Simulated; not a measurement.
These are the eigenvalues of the occupied orbitals of an atom or ion with whole-number occupations (Ry). All-electron calculation, Dirac Kohn-Sham, LDA (Slater exchange, Perdew-Wang correlation), spin-unpolarised, spherical densities, finite nucleus; Fermi nuclear charge, rms radius of each element as measured or else 0.836 A^(1/3) + 0.57 fm. Program: a radial shooting solver on a logarithmic mesh with Libxc functionals.

orbital  eigenvalue
1s1/2     -7435.431
2s1/2     -1365.412
2p1/2     -1316.112
2p3/2     -1102.230
3s1/2     -340.6178
3p1/2     -318.0510
3p3/2     -269.2076
3d3/2     -232.3598
3d5/2     -222.1414
4s1/2     -84.02341
4p1/2     -73.93281
4p3/2     -61.40515
4d3/2     -44.97067
4d5/2     -42.61420
4f5/2     -21.10053
4f7/2     -20.49855
5s1/2     -17.85863
5p1/2     -14.07096
5p3/2     -11.29390
5d3/2      -5.74567
5d5/2      -5.34581
6s1/2      -2.95011
6p1/2      -1.93870
6p3/2      -1.53125
7s1/2      -0.57962

Which element is it, and in what charge state? The configuration may be excited. Open shells, if any, are shared by 2j + 1.

Answer. Z = 87, francium, charge +1: Fr+ in [Ne] 3s1 3p6 3d10 4s2 4p6 4d10 4f14 5s2 5p6 5d10 6s2 6p6 7s1. The list shows which subshells hold electrons but not how many an open one holds; the 1s level, -3717.7 hartree, gives Z - s = 86.2 by -(Z - s)^2/2, which with screening and relativity narrows Z to a few neighbours, and the depths of the outer levels then fix element, charge and occupations together.

Time and hardware: the calculation behind this took 0.14 s of wall time on one thread (processor not recorded).
